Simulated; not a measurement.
Born–Oppenheimer molecular dynamics of AlF$_{2}$H$_{5}$OSi (10 atoms, charge 0, multiplicity 1). It starts from a rough guess of a transition structure, not a stationary point.

Method: UKS BLYP/6-31G.

| Item | Value |
| --- | --- |
| ensemble | NVE (velocity Verlet) |
| time step | 0.5 fs |
| steps asked | 150 |
| starting velocities drawn for | 300 K |
| seed | 643440 |

Frames 1 fs apart, positions in Å, forces in eV/Å.

Velocities at 40.0 fs (Å/ps):

```
Al 8.06 -0.60 -10.78
Si 2.46 0.58 -4.60
F 2.29 8.29 11.76
F -1.35 -10.40 9.87
H 35.83 -26.18 8.40
O -22.38 4.72 -4.29
H 12.05 -16.65 2.01
H 2.70 -21.57 11.88
H -15.25 -2.29 14.10
H 18.01 31.35 40.78
```

```xyz
10
Properties=species:S:1:pos:R:3:forces:R:3 time_fs=40.0 energy_less_start_eV=-1.190 T=1446
Al -0.711 0.244 -0.887 -1.18 0.13 0.25
Si 1.308 -0.631 -0.116 1.80 -0.23 1.19
F -1.830 -0.799 -1.667 -0.31 -0.78 0.00
F -1.276 1.751 -1.425 0.16 1.29 -0.24
H -1.012 0.057 1.669 0.28 -1.49 2.33
O -1.494 0.634 1.119 2.93 0.66 -3.71
H 2.033 0.546 0.620 -0.17 -0.50 -0.36
H 2.401 -1.386 -0.924 -0.67 0.33 0.25
H 0.917 -1.531 1.117 0.16 0.26 -0.56
H -2.396 0.830 1.113 -3.00 0.35 0.85
10
Properties=species:S:1:pos:R:3:forces:R:3 time_fs=41.0 energy_less_start_eV=-1.123 T=1384
Al -0.703 0.243 -0.898 -1.14 0.07 0.56
Si 1.310 -0.630 -0.121 1.74 -0.43 1.35
F -1.828 -0.791 -1.656 -0.47 -1.01 -0.17
F -1.277 1.741 -1.415 0.10 1.63 -0.39
H -0.977 0.027 1.686 -1.49 0.57 0.39
O -1.516 0.638 1.113 5.87 -1.76 -2.01
H 2.044 0.527 0.620 -0.13 -0.41 -0.32
H 2.401 -1.406 -0.911 -0.66 0.33 0.23
H 0.903 -1.532 1.128 0.19 0.36 -0.70
H -2.395 0.864 1.158 -4.00 0.65 1.06
10
Properties=species:S:1:pos:R:3:forces:R:3 time_fs=42.0 energy_less_start_eV=-1.085 T=1347
Al -0.696 0.243 -0.909 -1.05 -0.01 0.86
Si 1.314 -0.630 -0.124 1.58 -0.57 1.45
F -1.826 -0.784 -1.644 -0.63 -1.23 -0.34
F -1.278 1.732 -1.406 0.03 1.96 -0.52
H -0.955 0.001 1.707 -2.44 1.65 -0.61
O -1.533 0.642 1.107 4.94 -2.38 -0.98
H 2.054 0.504 0.618 -0.06 -0.26 -0.26
H 2.394 -1.423 -0.896 -0.59 0.28 0.15
H 0.890 -1.530 1.132 0.21 0.41 -0.76
H -2.429 0.903 1.213 -1.98 0.16 1.01
10
Properties=species:S:1:pos:R:3:forces:R:3 time_fs=43.0 energy_less_start_eV=-1.027 T=1290
Al -0.689 0.242 -0.919 -0.91 -0.09 1.10
Si 1.317 -0.630 -0.128 1.33 -0.67 1.49
F -1.825 -0.777 -1.633 -0.80 -1.45 -0.50
F -1.280 1.724 -1.396 -0.04 2.27 -0.63
H -0.957 -0.010 1.723 -2.69 1.99 -0.97
O -1.548 0.644 1.100 2.52 -1.93 -0.09
H 2.064 0.479 0.612 0.04 -0.07 -0.16
H 2.381 -1.437 -0.879 -0.46 0.19 0.03
H 0.879 -1.524 1.130 0.21 0.40 -0.76
H -2.483 0.943 1.277 0.79 -0.65 0.49
10
Properties=species:S:1:pos:R:3:forces:R:3 time_fs=44.0 energy_less_start_eV=-0.939 T=1207
Al -0.682 0.242 -0.929 -0.72 -0.15 1.26
Si 1.322 -0.630 -0.131 1.03 -0.72 1.49
F -1.823 -0.770 -1.621 -0.96 -1.65 -0.63
F -1.281 1.717 -1.387 -0.11 2.55 -0.72
H -0.985 -0.001 1.730 -2.46 1.89 -0.95
O -1.562 0.645 1.093 0.62 -1.28 0.64
H 2.073 0.453 0.606 0.16 0.14 -0.05
H 2.365 -1.450 -0.863 -0.28 0.06 -0.13
H 0.871 -1.513 1.120 0.19 0.35 -0.70
H -2.529 0.978 1.346 2.53 -1.19 -0.20
10
Properties=species:S:1:pos:R:3:forces:R:3 time_fs=45.0 energy_less_start_eV=-0.910 T=1179
Al -0.675 0.241 -0.938 -0.50 -0.20 1.37
Si 1.327 -0.630 -0.133 0.72 -0.68 1.42
F -1.823 -0.765 -1.610 -1.12 -1.83 -0.75
F -1.282 1.711 -1.379 -0.17 2.78 -0.79
H -1.035 0.025 1.728 -1.79 1.35 -0.57
O -1.575 0.646 1.086 -0.72 -0.54 0.98
H 2.085 0.428 0.598 0.28 0.35 0.07
H 2.345 -1.462 -0.847 -0.07 -0.10 -0.31
H 0.864 -1.500 1.103 0.14 0.26 -0.58
H -2.552 1.001 1.413 3.22 -1.38 -0.84
10
Properties=species:S:1:pos:R:3:forces:R:3 time_fs=46.0 energy_less_start_eV=-0.935 T=1201
Al -0.669 0.240 -0.947 -0.28 -0.22 1.44
Si 1.331 -0.631 -0.135 0.45 -0.56 1.29
F -1.822 -0.761 -1.600 -1.26 -1.98 -0.84
F -1.284 1.707 -1.370 -0.21 2.95 -0.85
H -1.102 0.064 1.721 -0.58 0.24 0.35
O -1.588 0.646 1.079 -1.87 0.47 0.67
H 2.099 0.407 0.592 0.38 0.52 0.16
H 2.325 -1.474 -0.834 0.14 -0.26 -0.48
H 0.858 -1.484 1.081 0.07 0.11 -0.37
H -2.544 1.012 1.472 3.16 -1.27 -1.38
10
Properties=species:S:1:pos:R:3:forces:R:3 time_fs=47.0 energy_less_start_eV=-0.920 T=1187
Al -0.663 0.239 -0.955 -0.10 -0.21 1.48
Si 1.337 -0.631 -0.137 0.31 -0.36 1.10
F -1.823 -0.757 -1.590 -1.37 -2.10 -0.90
F -1.285 1.704 -1.363 -0.24 3.06 -0.87
H -1.175 0.104 1.717 0.99 -1.33 1.75
O -1.603 0.646 1.074 -2.68 1.60 -0.31
H 2.116 0.390 0.587 0.43 0.60 0.20
H 2.306 -1.490 -0.826 0.30 -0.38 -0.61
H 0.853 -1.467 1.056 -0.03 -0.07 -0.10
H -2.507 1.010 1.518 2.39 -0.82 -1.73
10
Properties=species:S:1:pos:R:3:forces:R:3 time_fs=48.0 energy_less_start_eV=-0.859 T=1128
Al -0.656 0.238 -0.963 0.04 -0.17 1.48
Si 1.342 -0.632 -0.138 0.33 -0.11 0.86
F -1.824 -0.755 -1.580 -1.44 -2.19 -0.94
F -1.287 1.702 -1.355 -0.26 3.10 -0.88
H -1.238 0.133 1.730 2.08 -2.37 2.53
O -1.619 0.648 1.068 -2.13 1.77 -1.16
H 2.138 0.380 0.584 0.42 0.59 0.18
H 2.290 -1.509 -0.824 0.37 -0.43 -0.66
H 0.848 -1.451 1.029 -0.14 -0.27 0.21
H -2.447 1.001 1.548 0.73 0.08 -1.62
10
Properties=species:S:1:pos:R:3:forces:R:3 time_fs=49.0 energy_less_start_eV=-0.777 T=1047
Al -0.650 0.238 -0.971 0.12 -0.12 1.46
Si 1.347 -0.633 -0.139 0.53 0.13 0.60
F -1.826 -0.754 -1.571 -1.48 -2.23 -0.96
F -1.289 1.703 -1.348 -0.25 3.08 -0.86
H -1.282 0.139 1.766 2.03 -2.02 1.51
O -1.636 0.650 1.061 0.37 0.10 -0.98
H 2.164 0.375 0.582 0.33 0.48 0.10
H 2.278 -1.532 -0.827 0.34 -0.38 -0.64
H 0.842 -1.437 1.004 -0.26 -0.46 0.51
H -2.381 0.993 1.563 -1.74 1.43 -0.75
10
Properties=species:S:1:pos:R:3:forces:R:3 time_fs=50.0 energy_less_start_eV=-0.616 T=895
Al -0.644 0.237 -0.977 0.14 -0.05 1.40
Si 1.353 -0.634 -0.139 0.83 0.28 0.37
F -1.829 -0.753 -1.562 -1.47 -2.22 -0.95
F -1.291 1.704 -1.342 -0.22 3.00 -0.83
H -1.308 0.127 1.816 1.34 -0.95 -0.41
O -1.653 0.652 1.054 3.14 -2.24 -0.28
H 2.192 0.374 0.582 0.19 0.30 -0.01
H 2.268 -1.558 -0.837 0.22 -0.24 -0.53
H 0.833 -1.427 0.985 -0.33 -0.59 0.74
H -2.331 0.998 1.571 -3.84 2.71 0.49
10
Properties=species:S:1:pos:R:3:forces:R:3 time_fs=51.0 energy_less_start_eV=-0.546 T=828
Al -0.638 0.236 -0.984 0.07 0.04 1.33
Si 1.359 -0.635 -0.140 1.14 0.30 0.24
F -1.832 -0.754 -1.554 -1.41 -2.17 -0.92
F -1.293 1.708 -1.336 -0.17 2.86 -0.79
H -1.320 0.105 1.862 0.60 -0.01 -1.87
O -1.668 0.653 1.046 3.68 -3.30 1.12
H 2.223 0.377 0.581 0.03 0.10 -0.13
H 2.261 -1.587 -0.852 0.06 -0.04 -0.38
H 0.821 -1.424 0.972 -0.35 -0.63 0.83
H -2.317 1.029 1.582 -3.67 2.85 0.58
```

Of the whole run (75 fs, mean temperature of the second half 1185 K): The conserved energy stayed within 0.75 meV per atom of its start (net change -0.067 meV per atom), so the integration is sound. The system heated up, since it started high on the potential surface and ran downhill. A run of 0.075 ps of so small a system gives no equilibrium averages. The orbitals stay closed-shell, which can raise the energy where a bond breaks towards radicals; this wasn't checked here. Limits of this set-up: no polarisation functions.

The run took 5.6 min on 1 thread of AMD EPYC 9R45 96-Core Processor (Zen 5), on a shared host, peak memory 0.15 GiB.
